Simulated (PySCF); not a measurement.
Molecule: `Cl[Si](Cl)(Br)Br`, Br2Cl2Si.

Molfile (atoms numbered from 1):
```
Br2Cl2Si
     RDKit          3D

  5  4  0  0  0  0  0  0  0  0999 V2000
   -1.0548    0.1012    1.7568 Cl  0  0  0  0  0  0  0  0  0  0  0  0
    0.0085   -0.0121    0.0187 Si  0  0  0  0  0  4  0  0  0  0  0  0
    1.6939   -1.1137    0.3421 Cl  0  0  0  0  0  0  0  0  0  0  0  0
   -1.2053   -0.9804   -1.5345 Br  0  0  0  0  0  0  0  0  0  0  0  0
    0.5750    2.0107   -0.6175 Br  0  0  0  0  0  0  0  0  0  0  0  0
  1  2  1  0
  2  3  1  0
  2  4  1  0
  2  5  1  0
M  END
```

Geometry PBE0-D3(BJ)/def2-SVP throughout; GIAO in PySCF 2.14, gas phase, one conformer, non-relativistic; equivalent atoms averaged; basis pcSseg-2.

For orientation, WP04 gives these absolute shieldings σ: Cl1/Cl3 707.7, Si2 295.9, Br4/Br5 2108.9 ppm.

A run gave: Cl1/Cl3 725.1, Si2 307.2, Br4/Br5 2193.9 ppm (absolute shieldings σ).

Problem. Which functional was used in that run?
A. BP86
B. wB97X-D
C. LC-wPBE
D. B97-D
E. HF

Solution. B. Br4/Br5 tells them apart best: wB97X-D gives 2193.9, LC-wPBE gives 2239.9, B97-D gives 2078.8, BP86 gives 2050.4, HF gives 2406.0 ppm.

Timing: 6 timed runs behind this (inputs of 5 atoms) took 28 to 77 s of wall time each (median 45 s), on one thread of Arm Neoverse V1 (where recorded). For example: HF/pcSseg-2 NMR shielding, 28 s; LC-wPBE/pcSseg-2 NMR shielding, 77 s. The times give a sense of scale, and aren't a controlled comparison. Some hosts were shared with other jobs.
